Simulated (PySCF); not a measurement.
Two-component Hartree-Fock for Po(65+) (polonium, charge +65)

Start: [Ar] 3d1; 3d3/2 filled at m_j = +3/2. Calculated with PySCF 2.14 in an even-tempered Gaussian basis (15 s from 22 bohr⁻², ratio 2.8; 12 p from 29 bohr⁻², ratio 2.8; 8 d from 29 bohr⁻², ratio 2.8; 3 f from 87 bohr⁻², ratio 3): generalised Hartree-Fock with the X2C-1e Hamiltonian and a Gaussian nucleus; one run each with spin-orbit coupling (SO) switched off, then screened by Boettger's factors.

| spinor shell | electrons | ε, spin-free (eV) | ε, screened SO (eV) | weight of nominal j (screened SO) | rms radius, screened SO (bohr) |
| --- | --- | --- | --- | --- | --- |
| 1s1/2 | 2 | -98790.3 | -98745.2 | 1.000 | 0.0175 |
| 2s1/2 | 2 | -22054.8 | -22039.9 | 1.000 | 0.0700 |
| 2p1/2 | 2 | -19585.6 | -21399.0 | 1.000 | 0.0590 |
| 3s1/2 | 2 | -8567.6 | -8562.9 | 1.000 | 0.172 |
| 3p1/2 | 2 | -7835.5 | -8309.2 | 1.000 | 0.163 |
| 3p3/2 | 4 | -7835.5 | -7650.5 | 1.000 | 0.178 |
| 3d3/2 | 1 | -7275.9 | -7359.6 | 1.000 | 0.150 |

Problem. Where does 2p3/2 lie, and what is the 2p spin-orbit splitting (screened SO)?

Solution. At -18894.4 eV, 2504.6 eV above 2p1/2.

```tsv
quantity	spin-free	screened SO
E (hartree)	-17496.76271	-17542.96220
M_J	3/2	3/2
⟨J²⟩	3.967	3.750
⟨L²⟩	6.000	6.102
⟨S²⟩	0.750	0.852
```

Each row is a mean over spinors that exchange with the open shell spreads.

Breit and QED terms are absent; they matter most for the inner s and p1/2 levels.

Densities and radii are taken from the X2C orbitals without a picture-change correction, which distorts them close to the nucleus.

Without spin-orbit coupling the j labels of p, d and f shells carry no meaning; the spin-free column gives the mean over the occupied spinors of each nl shell, and its ⟨J²⟩ belongs to a mixture of degenerate components.
